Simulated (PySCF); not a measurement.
C5H7O (SMILES O=C1C[CH]CC1), doublet, at a GFN2-xTB geometry.

PySCF was given this input:
```python
from pyscf import gto, scf, ci

mol = gto.M(
    atom='''
O     0.86621014    1.85237695    0.41932361
C     0.38773803    0.78407659    0.14767026
C     1.13031082   -0.53613109    0.11823589
C     0.10007293   -1.55394979   -0.15458499
C    -1.26070984   -0.97661338   -0.25052557
C    -1.05781867    0.53986589   -0.23544941
H     1.66128402   -0.68928119    1.06737361
H     1.91559679   -0.49273990   -0.64885048
H     0.29771513   -2.60671782   -0.19899775
H    -1.88455267   -1.29697329    0.59621214
H    -1.78395604   -1.31528364   -1.15171294
H    -1.21184967    0.97718791   -1.22415264
H    -1.72147821    1.06130286    0.45346232
''',
    basis='6-31g',
    spin=1,
    verbose=5,
)

mf = scf.UHF(mol)
mf.kernel()

myci = ci.CISD(mf)
myci.kernel()
print('E(CISD) = %.10f' % myci.e_tot)
mf.analyze()
```

Q: What does this run give for the SCF-reference HOMO energy, total energy, SCF-reference dipole moment, SCF-reference <S^2>, number of basis functions?

A: 
```
Property                           Result
---------------------------  ------------
SCF-reference HOMO energy        -9.22 eV
total energy                 -268.6210 Eh
SCF-reference dipole moment        3.53 D
SCF-reference <S^2>                 0.766
number of basis functions              68
```

These values belong to the state on which the SCF converged, which isn't shown to be the lowest.
